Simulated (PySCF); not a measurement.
B(H)(NH2)2 (BH5N2), SMILES NBN. Atoms are numbered in the order given.

```xyz
8

B      0.0000     0.0000    -0.4990
H      0.0000     0.0000    -1.6944
N      0.0000    -1.2400     0.1763
H      0.0000    -2.1143    -0.3162
H      0.0000    -1.3429     1.1770
N      0.0000     1.2400     0.1763
H      0.0000     1.3429     1.1770
H      0.0000     2.1143    -0.3162
```

The structure is a stationary point at B3LYP-D3(BJ)/def2-TZVP. One conformer was computed; it need not be the lowest.

Computed with ωB97X/def2-TZVPD in PySCF.

Mulliken values depend strongly on the basis, most of all with diffuse functions as here. ESP charges are fitted to the potential on shells at 1.4 to 2.0 van der Waals radii. Atomic charges (e):

| atom | Mulliken | IAO | meta-Löwdin | ESP fit |
|---|---|---|---|---|
| B1 | 0.13 | (withheld) | 0.09 | 0.83 |
| H2 | -0.09 | (withheld) | -0.02 | -0.17 |
| N3 | -0.35 | (withheld) | -0.50 | -1.22 |
| H4 | 0.15 | (withheld) | 0.24 | 0.42 |
| H5 | 0.18 | (withheld) | 0.22 | 0.46 |
| N6 | -0.35 | (withheld) | -0.50 | -1.22 |
| H7 | 0.18 | (withheld) | 0.22 | 0.46 |
| H8 | 0.15 | (withheld) | 0.24 | 0.42 |

Problem. Complete the blanks. (The exact figures need the calculation; the answer reports its results.)

Solution. 
- B1, IAO: 0.18
- H2, IAO: -0.02
- N3, IAO: -0.62
- H4, IAO: 0.28
- H5, IAO: 0.26
- N6, IAO: -0.62
- H7, IAO: 0.26
- H8, IAO: 0.28
